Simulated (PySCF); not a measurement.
Working with the constants of ThC

r²SCAN0 constants of ThC, triplet, about 0.3 electrons in the 5f shell (Mulliken) (Th ANO-RCC-VDZP, C ANO-RCC-VDZP; spin-free X2C with a Gaussian nucleus (PySCF 2.14); masses 232.0380 and 12.0000 u):

* ωe: 883.3 cm⁻¹
* ωexe: 3.31 cm⁻¹
* Be: 0.38052 cm⁻¹
* αe: 0.00166 cm⁻¹
* De to Th (6d2 7s2) + C: 4.84 eV

**Question.** What force constant and bond length do these constants imply?

**Answer.** Reduced mass μred = 11.410 u; k = 5.8918×10⁻⁷·μred·ωe² (u, cm⁻¹, mdyn/Å) = 5.25 mdyn/Å; Re = √(16.8576/(μred·Be)) (u, cm⁻¹, Å) = 1.970 Å.

**Question.** Estimate the centrifugal constant D from the Kratzer relation and find the Dunham coefficient a1.

**Answer.** D = 4Be³/ωe² = 2.82e-07 cm⁻¹; a1 = −1 − αeωe/(6Be²) = -2.69.

These are scalar-relativistic numbers at best; spin–orbit coupling would shift them, the dissociation energy most. The state is the lowest single determinant that the PBE0 search found; with open d or f shells the true ground state can be another one.
